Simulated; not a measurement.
A set of 12 reactions (redistribution), with CCSD(T)/CBS values in kJ/mol:

| reaction | ΔE |
| --- | --- |
| `CC(C)N[Si](Cl)(Cl)Cl` + `C=[CH][InH][F]` → `C=C[Si](Cl)(Cl)Cl` + `CC(C)[NH][InH][F]` | 32.0 |
| `[CH3][AlH][S]C` + `N[SiH2]CF` → `C[S][AlH][CH2]F` + `C[SiH2]N` | 6.1 |
| `O[SiH2][GeH2][OH]` + `N[CH2][SnH3]` → `O[SiH2][CH2][SnH3]` + `[NH2][GeH2][OH]` | -121.4 |
| `CN[SiH2]F` + `[CH3][SnH2][SiH2]N` → `CN[SiH2][SiH2]N` + `[CH3][SnH2][F]` | 125.0 |
| `B[Si](C)(F)S` + `O[CH]([SiH3])[GeH3]` → `B[CH](O)[GeH3]` + `C[Si](F)([SiH3])S` | -47.8 |
| `C=C([SiH3])[SiH2][SiH3]` + `FBN[SiH3]` → `C=C([SiH3])[SiH3]` + `FBN([SiH3])[SiH3]` | -43.8 |
| `Cl[SiH2]I` + `CO[SiH2][SiH](O)F` → `O[SiH](F)[SiH2]I` + `CO[SiH2]Cl` | -34.5 |
| `CN[Si](F)(F)NC` + `NC1C[SiH2]1` → `CN[Si](N)(F)F` + `CNC1C[SiH2]1` | -15.8 |
| `BBC[SiH3]` + `O[SiH](F)[SiH3]` → `B[SiH](O)[SiH3]` + `FBC[SiH3]` | 15.0 |
| `C[O][SnH2][F]` + `C[SiH2]B(N)F` → `C[SiH2][SnH2][F]` + `COB(N)F` | -143.3 |
| `[SiH3][SnH2][SiH3]` + H₂Te → `[SiH3][SnH3]` + `[SiH3][TeH]` | -25.5 |
| `O[Si](O)(F)[SiH3]` + `N=C[SiH](N)N` → `N=C[Si](O)(F)[SiH3]` + `N[SiH](N)O` | 0.0 |

Calculated with an electronic-structure code (gas phase, PBE0-D4/def2-TZVP geometries, no zero-point term in ΔE). CBS: MP2 limit from def2 TZ/QZ plus the TZ coupled-cluster correction, frozen cores. This one scheme is used for every species. DFT in def2-TZVPP. B3LYP here is the variant with VWN-RPA as its local correlation; programs differ in this. def2 core potentials past Kr. For Ge, I, In, Sn, Te outer-core shells are correlated without core-valence functions, which leaves a few kJ/mol of doubt a bond. Scalar relativity is left out up to krypton. One conformer a species, not always the lowest. Close contacts that the SMILES don't draw, and that count in the energies: S···B 2.10 Å in `B[Si](C)(F)S`.

(1) Give the mean, mean absolute and largest difference (level minus CCSD(T)/CBS, kJ/mol) for: PBE-D4, B3LYP-D4, ωB97X-V, ωB97M-V, B2PLYP, PBE, r2SCAN, PBE0, B3LYP, HF/def2-TZVPP, MP2/def2-TZVPP, CCSD/def2-TZVPP, CCSD(T)/def2-TZVPP, CCSD/CBS(def2). (Estimate.)

The largest T1 diagnostic in the set is 0.015, for `C=[CH][InH][F]` (customary mark 0.02).

CCSD(T)/CBS is a level of theory with its own doubt, and the functionals carry their triple-zeta basis error, so these figures describe this set and don't rank the functionals.

Results:

(1) Computed: 
```
             level  mean  mean absolute  largest
            PBE-D4   2.3            7.0     24.2
          B3LYP-D4   1.0            4.6     15.0
           ωB97X-V   1.0            3.3    -11.3
           ωB97M-V   0.3            2.5      8.7
            B2PLYP   0.4            2.2      7.2
               PBE   2.7            7.3     26.9
            r2SCAN   0.2            3.2      8.6
              PBE0   1.7            5.7     18.5
             B3LYP   1.7            5.0     19.3
     HF/def2-TZVPP  -2.1            8.2    -24.2
    MP2/def2-TZVPP  -0.8            4.0     -9.7
   CCSD/def2-TZVPP   0.2            2.4      6.9
CCSD(T)/def2-TZVPP   0.1            1.4     -5.1
    CCSD/CBS(def2)   0.2            1.6     -4.2
```

Wall times of runs on species here (3 to 16 atoms): PBE-D4/def2-TZVPP single point (48 runs), 0.3 to 12 s each on 2 to 4 threads, plus one NVIDIA H100 GPU for 7 of the runs; B3LYP-D4/def2-TZVPP single point (48 runs), 0.35 to 15 s each on 2 to 4 threads, plus one NVIDIA H100 GPU for 7 of the runs; wB97X-V/def2-TZVPP single point (48 runs), 0.75 to 21 s each on 2 to 4 threads, plus one NVIDIA H100 GPU for 7 of the runs; wB97M-V/def2-TZVPP single point (48 runs), 0.95 to 23 s each on 2 to 4 threads, plus one NVIDIA H100 GPU for 7 of the runs; PBE0-D4/def2-TZVP relaxation (48 runs), 1.4 s to 7.6 min each on 2 to 4 threads, plus one NVIDIA H100 GPU for 8 of the runs; PBE0-D4/def2-TZVP vibrational analysis (31 runs), 1.5 s to 6.1 min each on 2 to 4 threads, plus one NVIDIA H100 GPU for one of the runs. They ran on various AMD EPYC, Arm Neoverse and Intel Xeon processors (where recorded). Some hosts and some GPUs were shared, and the program was a development build.
